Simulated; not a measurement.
Results of a calculation; reference values are marked as such.
Ionisation ladder of nobelium, from No XXIII to No XLIV. Each ion is in the ground configuration listed by NIST, and IE = E(next ion) - E(this ion). Level of theory: scalar-relativistic Kohn-Sham, PBE, spin-polarised, spherical densities, finite nucleus; open shells are filled with parallel spins first (spin-orbit coupling, left out, can overturn this in heavy ions); Fermi nuclear charge, rms radius 5.9 fm (estimated from 0.836 A^(1/3) + 0.57 fm) (a radial shooting solver on a logarithmic mesh with Libxc functionals).

\begin{tabular}{lrrrrrr}
species & configuration & IE, Delta-SCF (eV) & <r> HOMO (bohr) & IE, NIST (eV) & kind & error (eV) \\ \hline
No XXIII & [Hg] & 502.36 & 0.967 & 496 & theory & +6.4 \\
No XXIV & [Xe] 4f14 5d10 6s1 & 526.90 & 0.959 & 520 & theory & +6.9 \\
No XXV & [Xe] 4f14 5d10 & 710.50 & 0.654 & 701 & theory & +9.5 \\
No XXVI & [Xe] 4f14 5d9 & 744.24 & 0.648 & 734 & theory & +10.2 \\
No XXVII & [Xe] 4f14 5d8 & 778.23 & 0.643 & 768 & theory & +10.2 \\
No XXVIII & [Xe] 4f14 5d7 & 812.43 & 0.638 & 805 & theory & +7.4 \\
No XXIX & [Xe] 4f14 5d6 & 846.80 & 0.633 & 840 & theory & +6.8 \\
No XXX & [Xe] 4f14 5d5 & 891.07 & 0.628 & 875 & theory & +16.1 \\
No XXXI & [Xe] 4f14 5d4 & 926.85 & 0.624 & 934 & theory & -7.1 \\
No XXXII & [Xe] 4f14 5d3 & 962.86 & 0.619 & 969 & theory & -6.1 \\
No XXXIII & [Xe] 4f14 5d2 & 999.06 & 0.614 & 1010 & theory & -10.9 \\
No XXXIV & [Xe] 4f14 5d1 & 1035.4 & 0.610 & 1045 & theory & -9.6 \\
No XXXV & [Xe] 4f14 & 1254.1 & 0.565 & 1220 & theory & +34.1 \\
No XXXVI & [Kr] 4d10 4f14 5s2 5p5 & 1293.1 & 0.562 & 1260 & theory & +33.1 \\
No XXXVII & [Kr] 4d10 4f14 5s2 5p4 & 1332.1 & 0.559 & 1300 & theory & +32.1 \\
No XXXVIII & [Kr] 4d10 4f14 5s2 5p3 & 1380.7 & 0.555 & 1350 & theory & +30.7 \\
No XXXIX & [Kr] 4d10 4f14 5s2 5p2 & 1420.6 & 0.552 & 1500 & theory & -79.4 \\
No XL & [Kr] 4d10 4f14 5s2 5p1 & 1460.6 & 0.549 & 1550 & theory & -89.4 \\
No XLI & [Kr] 4d10 4f14 5s2 & 1707.0 & 0.501 & 1680 & theory & +27.0 \\
No XLII & [Kr] 4d10 4f14 5s1 & 1754.5 & 0.499 & 1730 & theory & +24.5 \\
No XLIII & [Kr] 4d10 4f14 & 2090.4 & 0.281 & 1920 & theory & +170.4 \\
No XLIV & [Kr] 4d10 4f13 & 2167.5 & 0.279 & 2010 & theory & +157.5 \\
\end{tabular}

Reference values: NIST Atomic Spectra Database (exp. = measured, semi-emp. = semi-empirical, theory = theoretical value adopted there). The ionisation energy per charge of the ion left behind rises most, in proportion, at No XXV ([Xe] 4f14 5d10), from 21.954 to 28.420 eV. Open shells are spherical and high-spin; term and fine-structure splittings are not resolved. Spin-orbit splitting is averaged out at the scalar-relativistic level.

Timing: 23 timed runs behind this took 0.22 to 0.32 s of wall time each (median 0.27 s), on one thread (processor not recorded).
